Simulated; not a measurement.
Reaction (formal exchange of groups at a C–N bond): `NC1(F)C=N1` + `BF` → `FBC1(F)C=N1` + NH₃

Isolated molecules relaxed with PBE0-D4/def2-TZVP; ΔE leaves out vibrations. CBS: MP2 limit from def2 TZ/QZ plus the TZ coupled-cluster correction, frozen cores. This one scheme is used for every species. DFT in def2-TZVPP. One conformer a species, not always the lowest.

`NC1(F)C=N1`:

```xyz
8

N    -1.069    0.670   -0.024
C     0.259    0.231   -0.159
F     1.001    1.227   -0.709
C     0.900   -0.772    0.607
N     0.644   -1.125   -0.583
H    -1.676   -0.082    0.270
H    -1.408    1.054   -0.898
H     1.348   -1.203    1.496
```

`BF`:

```xyz
4

B    -0.023   -0.013   -0.042
F     0.586    0.340    1.070
H     0.253   -1.078   -0.516
H    -0.816    0.751   -0.512
```

`FBC1(F)C=N1`:

Z-matrix (Å, degrees):
```
C
B 1 1.550
C 1 1.443 2 124.6
F 1 1.366 2 116.7 3 -159.3
N 1 1.515 2 118.9 3 59.0
F 2 1.315 1 119.8 3 155.1
H 2 1.196 1 120.8 3 -24.4
H 3 1.082 1 150.9 2 -86.7
```

NH₃:

Cartesian coordinates in Å:
```
N 0.098 -0.116 -0.238
H 0.522 0.786 -0.057
H -0.904 0.029 -0.274
H 0.285 -0.699 0.569
```

CCSD(T)/CBS gives -0.61 eV.

(1) Another level gave -0.55 eV. Which?
A. B97M-V/def2-TZVPP
B. CAM-B3LYP/def2-TZVPP
C. HF/def2-TZVPP
D. revPBE-D4/def2-TZVPP

Largest T1 diagnostic among the species: 0.013.

## Answers

(1) B. CAM-B3LYP -0.55, revPBE-D4 -0.62, HF/def2-TZVPP -0.45, B97M-V -0.67 eV.

From r2SCAN to r2SCAN0 (25 % exact exchange), in def2-TZVPP and without D4, ΔE moves by +0.05 eV. In def2-TZVPP, CCSD(T) changes the Hartree–Fock value by −0.14 eV (the triples alone add −0.02 eV) and MP2 changes it by −0.15 eV.

CCSD(T)/CBS has its own doubt, a few kJ/mol and more with outer-core shells, so smaller differences from it don't rank the levels.

Wall times of runs on species here (4 to 8 atoms): revPBE-D4/def2-TZVPP single point (4 runs), 0.3 to 1.7 s each; PBE0-D4/def2-TZVPP single point (4 runs), 0.3 to 2.5 s each; PBE-D4/def2-TZVPP single point (4 runs), 0.4 to 2 s each; PBE0-D4/def2-TZVP relaxation (4 runs), 1.9 to 36 s each; CCSD(T)/def2-TZVPP single point (4 runs), 0.8 to 55 s each; PBE0-D4/def2-TZVP vibrational analysis (4 runs), 2.1 s to 1.9 min each. They ran on 2 threads of various AMD EPYC and Intel Xeon processors (where recorded). Some hosts were shared, so the times are rough. The program was a development build.
